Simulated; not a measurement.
Reaction (hydrogenolysis of the Se–C bond): `FC1([SeH])O[SiH2]1` + H₂ → H₂Se + `FC1O[SiH2]1`

Isolated molecules relaxed with PBE0-D4/def2-TZVP; ΔE leaves out vibrations. CCSD(T)/CBS adds triple-zeta CCSD(T) − MP2 to the extrapolated MP2 energy (def2 sets, frozen cores). This one scheme is used for every species. Functionals use def2-TZVPP. B3LYP here is the variant with VWN-RPA as its local correlation; programs differ in this. For Se outer-core shells are correlated without core-valence functions, which leaves a few kJ/mol of doubt a bond. Scalar relativity is left out up to krypton. Each species was taken in one conformer, which may not be the lowest.

(1) Is it downhill or uphill in electronic energy at CCSD(T)/CBS, and by how much? (Estimate.)

(2) What do these levels give: r2SCAN-D4, PBE0-D4, ωB97X-V, PBE, r2SCAN, PBE0, B3LYP, HF/def2-TZVPP, HF/def2-QZVPP, SCS-MP2/def2-QZVPP, HF/CBS(def2), MP2/CBS(def2)? (Best estimate.)

Largest T1 diagnostic among the species: 0.015.

Results:

(1) The calculation gave: Downhill: ΔE = -59.8 kJ/mol.

(2) Computed: r2SCAN-D4 -56.0, PBE0-D4 -60.8, ωB97X-V -63.3, PBE -59.0, r2SCAN -57.7, PBE0 -67.3, B3LYP -71.4, HF/def2-TZVPP -94.2, HF/def2-QZVPP -94.6, SCS-MP2/def2-QZVPP -59.4, HF/CBS(def2) -94.7, MP2/CBS(def2) -50.9 kJ/mol.

From PBE to PBE0 (25 % exact exchange), in def2-TZVPP and without D4, ΔE moves by −8.3 kJ/mol. In def2-TZVPP, CCSD(T) changes the Hartree–Fock value by +31.9 kJ/mol (the triples alone add +7.7 kJ/mol) and MP2 changes it by +40.8 kJ/mol.

Wall times of runs on species here (2 to 8 atoms): PBE0-D4/def2-TZVPP single point (4 runs), 0.05 to 3.3 s each on 2 to 4 threads; CCSD(T)/def2-QZVPP single point (2 runs), 0.15 to 7.5 s each on 2 threads; PBE0-D4/def2-TZVP relaxation (4 runs), 0.15 to 43 s each on 2 to 4 threads; CCSD(T)/def2-TZVPP single point (4 runs), 0.1 s to 2.8 min each on 2 to 4 threads. They ran on AMD EPYC 7R13 or Arm Neoverse V1 (where recorded). Some hosts were shared with other jobs. The program was a development build.
